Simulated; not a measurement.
Results of a calculation; reference values are marked as such.
Kinetic energies: the exact non-interacting value of the Kohn-Sham orbitals and orbital-free approximations, in hartree. Species: Cs4+ [Kr] 4d10 5s2 5p3; Ar [Ar]; Sb23+ [Ar] 3d10; Rh4+ [Kr] 4d5; Rf3+ [Rn] 5f14 7s1. Level of theory: non-relativistic Kohn-Sham, PBE, spin-polarised, spherical densities, point nucleus (a radial shooting solver on a logarithmic mesh with Libxc functionals). Every spin shell is full or empty, so the densities are truly spherical. Functionals are evaluated on that one density, not self-consistently.

functional         Cs4+       Ar    Sb23+     Rh4+     Rf3+
exact           7549.71  526.733  6075.33  4681.93  34334.0
Thomas-Fermi     7159.3   489.61   5753.2   4426.5    32882
TF + vW           10203   797.43   8378.5   6444.8    44006
revAPBEK         7569.6   529.99   6103.7   4697.6    34394
Thakkar          7502.6   526.24   6051.6   4657.7    34046
Pearson          7480.8   519.26   6023.6   4637.9    34075
PG1              8645.3   650.37   7059.7   5421.3    38187
DePristo-Kress   7540.1   527.20   6080.1   4679.1    34267
Ernzerhof        7517.4   526.78   6066.9   4664.9    34181

Cost: 5 timed runs behind this took 0.19 to 0.51 s of wall time each (median 0.27 s), on one thread (processor not recorded).
